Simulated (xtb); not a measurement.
xtb input (GFN2-xTB):

```bash
xtb mol.xyz --gfn 2 --ohess tight --chrg 0 --uhf 1
```
mol.xyz:
```
10

C     -1.77699290     0.57239832    -0.20259334
C     -0.57028896    -0.31145285    -0.25478853
B      0.73429871     0.26540154     0.31759309
O      1.88615829    -0.45986092     0.30897872
H     -1.65968689     1.53050612    -0.81190901
H     -2.69095761     0.12297096    -0.61231705
H     -1.98984841     0.91266509     0.76376012
H     -0.76601462    -1.24074280     0.27577209
H     -0.41578883    -0.68363390    -1.27575941
H      2.69461024     0.03882535     0.64989864
```

End of the output:

```
normal termination of xtb
       1     47.95    -1.46105 ( 45.81%)    -1.06794 ( 54.19%)    -1.24804
       2    225.50    -0.57080 ( 99.76%)    -0.61010 (  0.24%)    -0.57089
       3    241.60    -0.53401 ( 99.82%)    -0.58969 (  0.18%)    -0.53411
   ------------------------------------------------------------------------

   temp. (K)  partition function   enthalpy   heat capacity  entropy
                                   cal/mol     cal/K/mol   cal/K/mol   J/K/mol
 298.15  VIB   14.8                 1734.478     11.427     10.461
         ROT  0.401E+05              888.752      2.981     24.045
         INT  0.594E+06             2623.230     14.408     34.505
         TR   0.415E+27             1481.254      4.968     38.019
         TOT                        4104.4843    19.3758    72.5240   303.4403

       T/K    H(0)-H(T)+PV         H(T)/Eh          T*S/Eh         G(T)/Eh
   ------------------------------------------------------------------------
    298.15    0.654091E-02    0.868679E-01    0.344585E-01    0.524094E-01
   ------------------------------------------------------------------------

         :::::::::::::::::::::::::::::::::::::::::::::::::::::
         ::                  THERMODYNAMIC                  ::
         :::::::::::::::::::::::::::::::::::::::::::::::::::::
         :: total free energy         -12.524332436402 Eh   ::
         ::.................................................::
         :: total energy              -12.576741804555 Eh   ::
         :: zero point energy           0.080326941136 Eh   ::
         :: G(RRHO) w/o ZPVE           -0.027917572983 Eh   ::
         :: G(RRHO) contrib.            0.052409368153 Eh   ::
         :::::::::::::::::::::::::::::::::::::::::::::::::::::

optimized geometry written to: xtbopt.xyz

           -------------------------------------------------
          | TOTAL ENERGY              -12.576741804555 Eh   |
          | TOTAL ENTHALPY            -12.489873951331 Eh   |
          | TOTAL FREE ENERGY         -12.524332436402 Eh   |
          | GRADIENT NORM               0.000205402059 Eh/α |
          | HOMO-LUMO GAP               2.307481216269 eV   |
           -------------------------------------------------

------------------------------------------------------------------------
------------------------------------------------------------------------
 total:
 SCF:
 ANC optimizer:
 analytical hessian:
```
